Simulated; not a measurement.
Neutral actinium inside a hard spherical wall (all orbitals vanish at R), configuration held at [Rn] 6d1 7s2 and not refilled when levels cross. Calculated with a radial shooting solver on a logarithmic mesh with Libxc functionals: scalar-relativistic Kohn-Sham, LDA (Slater exchange, Perdew-Wang correlation), spin-unpolarised, spherical densities, point nucleus. Eigenvalues in eV, with the zero of energy where the potential of the charges vanishes at infinity; a dash marks a level that is unbound or too diffuse for the functional's potential to be trusted. A positive occupied level is held by the wall or, in an anion where self-interaction has pushed it up, behind a barrier. The pressure on the wall is -dE/dV.

[
 {"R (bohr)": "free", "E (hartree)": "-25690.8124", "kinetic (hartree)": "29843.217", "e(6s)": "-40.830", "e(6p)": "-20.251", "e(7s)": "-4.086", "e(6d)": "-2.373", "e(7p, empty)": "-1.250", "e(7d, empty)": "-", "pressure (GPa)": "0"},
 {"R (bohr)": "20", "E (hartree)": "-25690.8124", "kinetic (hartree)": "29843.217", "e(6s)": "-40.830", "e(6p)": "-20.251", "e(7s)": "-4.086", "e(6d)": "-2.373", "e(7p, empty)": "-1.250", "e(7d, empty)": "0.645", "pressure (GPa)": "< 0.0001"},
 {"R (bohr)": "12", "E (hartree)": "-25690.8119", "kinetic (hartree)": "29843.223", "e(6s)": "-40.783", "e(6p)": "-20.206", "e(7s)": "-4.052", "e(6d)": "-2.334", "e(7p, empty)": "-1.125", "e(7d, empty)": "1.891", "pressure (GPa)": "0.00838"},
 {"R (bohr)": "7", "E (hartree)": "-25690.7474", "kinetic (hartree)": "29843.605", "e(6s)": "-39.168", "e(6p)": "-18.679", "e(7s)": "-2.466", "e(6d)": "-0.877", "e(7p, empty)": "1.900", "e(7d, empty)": "9.666", "pressure (GPa)": "2.95"},
 {"R (bohr)": "6", "E (hartree)": "-25690.6421", "kinetic (hartree)": "29844.099", "e(6s)": "-37.816", "e(6p)": "-17.431", "e(7s)": "-0.612", "e(6d)": "0.529", "e(7p, empty)": "5.022", "e(7d, empty)": "15.574", "pressure (GPa)": "10.9"},
 {"R (bohr)": "5", "E (hartree)": "-25690.3395", "kinetic (hartree)": "29845.415", "e(6s)": "-35.349", "e(6p)": "-15.176", "e(7s)": "3.837", "e(6d)": "3.476", "e(7p, empty)": "12.008", "e(7d, empty)": "27.050", "pressure (GPa)": "47.6"},
 {"R (bohr)": "4", "E (hartree)": "-25689.2944", "kinetic (hartree)": "29849.804", "e(6s)": "-30.059", "e(6p)": "-10.071", "e(7s)": "16.456", "e(6d)": "10.903", "e(7p, empty)": "29.934", "e(7d, empty)": "52.666", "pressure (GPa)": "283"},
 {"R (bohr)": "3.5", "E (hartree)": "-25687.8411", "kinetic (hartree)": "29855.615", "e(6s)": "-24.892", "e(6p)": "-4.530", "e(7s)": "31.382", "e(6d)": "19.196", "e(7p, empty)": "49.460", "e(7d, empty)": "78.247", "pressure (GPa)": "802"},
 {"R (bohr)": "2.5", "E (hartree)": "-25676.2391", "kinetic (hartree)": "29896.946", "e(6s)": "2.532", "e(6p)": "29.496", "e(7s)": "121.92", "e(6d)": "68.930", "e(7p, empty)": "157.70", "e(7d, empty)": "207.85", "pressure (GPa)": "9830"}
]

Timing: 9 timed runs behind this took 0.16 to 0.18 s of wall time each (median 0.17 s), on one thread (processor not recorded).
